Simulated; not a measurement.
Computed with an electronic-structure code on PBE0-D4/def2-TZVP structures; ΔE is electronic, products minus reactants. CCSD(T)/CBS is the MP2 limit (def2-TZVPP, def2-QZVPP) plus CCSD(T) − MP2 in def2-TZVPP, frozen cores. This one scheme is used for every species. DFT in def2-TZVPP. B3LYP here is the variant with VWN-RPA as its local correlation; programs differ in this. HSE06 is defined as in plane-wave codes. For Br outer-core shells are correlated without core-valence functions, which leaves a few kJ/mol of doubt a bond. Scalar relativity is left out up to krypton. One conformer a species, not always the lowest.

Consider the substitution at a C–C bond: `O=C(O)c1ccco1` + HBr → `Brc1ccco1` + `O=CO`.

```tsv
level	ΔE (kJ/mol)	difference from CCSD(T)/CBS
revPBE-D4	61.7	2.1
PBE0-D4	65.1	5.5
r2SCAN0-D4	69.9	10.3
CAM-B3LYP-D4	65.9	6.3
revPBE	56.6	-3.0
PBE0	63.9	4.3
B3LYP	62.6	3.0
r2SCANh	69.2	9.6
HSE06	64.0	4.4
CAM-B3LYP	64.9	5.3
LC-ωPBE	60.6	1.0
RPA@PBE/def2-TZVPP	56.2	-3.4
HF/def2-SVP	80.7	21.1
HF/def2-TZVPP	65.9	6.3
MP2/def2-QZVPP	55.6	-4.0
SCS-MP2/def2-QZVPP	53.7	-5.9
CCSD(T)/CBS	59.6	0
```

Largest T1 diagnostic among the species: 0.016.

In def2-TZVPP, CCSD(T) changes the Hartree–Fock value by −6.3 kJ/mol (the triples alone add −0.0 kJ/mol) and MP2 changes it by −10.3 kJ/mol. From PBE to PBE0 (25 % exact exchange), in def2-TZVPP and without D4, ΔE moves by +3.0 kJ/mol. Leaving LDA and LC-ωPBE aside and taking each functional with its dispersion term where it has one, the values, not all of them listed here, spread over 11.9 kJ/mol, from B2PLYP to B97M-V. LDA lies +12.4 kJ/mol from PBE without D4.

CCSD(T)/CBS has its own doubt, a few kJ/mol and more with outer-core shells, so smaller differences from it don't rank the levels.

Wall-clock times of runs on species here (2 to 12 atoms): LC-wPBE/def2-TZVPP single point (3 runs), 0.55 to 10 s each on 2 threads, plus one NVIDIA H100 GPU for one of the runs; CCSD(T)/def2-QZVPP single point (2 runs), 6.5 s to 8 min each on 2 threads. They ran on AMD EPYC or AMD EPYC 7R13. The hosts and some GPUs were shared, and the program was a development build.
